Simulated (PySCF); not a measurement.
Choosing a molecule for a target property.

Each SMILES stands for a single optimised conformer of the isolated species, non-relativistic unless stated; the electronic structure was computed with PySCF and density fitting.

The conformers computed, where there is a choice (atom-mapped SMILES and torsion angles):
- `[CH2:1]=[C:2]([CH3:3])[c:4]1[cH:5][s:6][cH:7][n+:8]1[CH3:9]`: C1–C2–C4–C5 128°
- `[CH3:1][S:2][CH2:3][CH2:4]/[C:5]([Cl:6])=[CH:7]\[C:8]#[N:9]`: C1–S2–C3–C4 76°, S2–C3–C4–C5 180°, C3–C4–C5–Cl6 -80°
- `[CH2:1]=[CH:2][C:3]1=[C:4]([CH2:5][CH2:6][OH:7])[SiH2:8][SiH2:9]1`: C1–C2–C3–C4 -179°, C3–C4–C5–C6 154°, C4–C5–C6–O7 53°, H–O7–C6–C5 59°

(1) Wanted: HOMO–LUMO gap below 5.3 eV (PBE0/pcSseg-1) and smallest rotational constant above 0.54 GHz (GFN2-xTB), at GFN2-xTB geometries. Which candidate meets both?
A. `CC1=CC=CO1`
B. `C=CC1=C(CCO)[SiH2][SiH2]1`
C. `CSCC/C(Cl)=C\C#N`
D. `C=C(C)C1=CSC=[N+]1C`

Results:

(1) D. Computed values:
```csv
species,HOMO–LUMO gap,smallest rotational constant
CSCC/C(Cl)=C\C#N,4.79 eV,0.489 GHz
C=C(C)C1=CSC=[N+]1C,5.07 eV,0.836 GHz
C=CC1=C(CCO)[SiH2][SiH2]1,5.59 eV,0.587 GHz
CC1=CC=CO1,6.81 eV,2.597 GHz
```

Cost: 4 timed runs behind this (PBE0/pcSseg-1 NMR shielding; inputs of 12 to 21 atoms) took 11 to 90 s of wall time each, on one thread of Arm Neoverse N1 or Intel Xeon Platinum 8259CL (where recorded). Some hosts were shared, so the times are rough.
